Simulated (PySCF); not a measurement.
Worked example: dipole moment from atomic charges

CH5ClGaN, SMILES [CH3][Ga]([NH2])[Cl]. Atoms are numbered in the order given.

```xyz
9

Ga    -0.0493    -0.3142     0.0000
Cl     0.2714     1.8284     0.0000
C      1.4757    -1.5231     0.0000
H      2.0966    -1.3363     0.8887
H      1.1592    -2.5757     0.0000
H      2.0966    -1.3363    -0.8887
N     -1.7993    -0.7448     0.0000
H     -2.1606    -1.6900     0.0000
H     -2.5359    -0.0502     0.0000
```
Charge 0, spin multiplicity 1.

The structure is a stationary point at PBE0-D3(BJ)/def2-SVP. The structure was generated by enumeration; whether it is a known compound was not checked. The values are those of a single conformer.

Charges (e) from M06-2X/def2-TZVP (PySCF):

```tsv
atom	ESP fit	Mulliken
Ga1	0.986	0.750
Cl2	-0.378	-0.341
C3	-0.719	-0.689
H4	0.155	0.170
H5	0.187	0.155
H6	0.155	0.170
N7	-1.256	-0.729
H8	0.440	0.252
H9	0.429	0.263
```

The dipole moment of the full density is 2.91 D.

**Question.** What dipole moment does each set of point charges give, and which comes closer to that of the density?

**Answer.** 
μ = Σ q r, and 1 e Å = 4.8032 D.
ESP fit: Σ q r = (-0.124, -0.631, 0.000) e Å, |μ| = 3.09 D.
Mulliken: Σ q r = (-0.153, -0.559, 0.000) e Å, |μ| = 2.79 D.
Mulliken comes closer in size. Point charges leave out the atoms' own dipoles (lone pairs, polarised bonds); a fit to the potential makes up for them only roughly, and here it overshoots. Mulliken charges aren't made to reproduce the dipole, so their closer match here is fortuitous.
